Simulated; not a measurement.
Input (PBE0/def2-QZVPP): A basis named .json is the Basis Set Exchange file of that set.

Input:
```yaml
crystal:
  periodic: [false, false, false]
  atoms:
    - {symbol: C, position_ang: [0.46427946, -0.48240700, 0.01662363]}
    - {symbol: C, position_ang: [-0.82872389, -0.29631369, 0.06169665]}
    - {symbol: F, position_ang: [-1.71110156, -1.27296619, 0.17958185]}
    - {symbol: F, position_ang: [-1.44309498, 0.87950949, -0.00273059]}
    - {symbol: Cl, position_ang: [1.79849620, 0.48314321, -0.12126959]}
basis:
  gaussian:
    orbitals: def2-QZVPP.json
hamiltonian:
  xc: {name: PBE0}
magnetization: {spin_polarized: true, initial_magnetization: 1}
```

End of the output:

```
WARN dft: RAYON_NUM_THREADS=4 ignored (pool sized by the plan → 4); use --threads N
Functional definition: PBE0
integrals: 0.22 GiB planned
1074 factors; their error is unknown
mean field: 2.44 GiB planned
mean field evaluation 1: about -20015.0965 eV, gradient 3.2e1 eV
mean field evaluation 2: about -20012.0307 eV, gradient 4.1e1 eV
mean field evaluation 4: about -20019.5111 eV, gradient 3.6e0 eV
mean field evaluation 8: about -20019.5668 eV, gradient 1.1e-1 eV
mean field evaluation 16: about -20019.5879 eV, gradient 1.5e-3 eV
mean field -20019.58785530 eV, -735.7062839183 hartree, gradient 4.6e-5 eV, S^2 0.762933; 1 other end points of the search recorded, 0 dependent functions left out
reference -20019.58788150 eV, -735.7062848811 hartree; 24, 23 occupied and 274, 275 virtual orbitals, 1074 factors
Total energy: -20019.58788150 eV, -735.7062848811 hartree
```
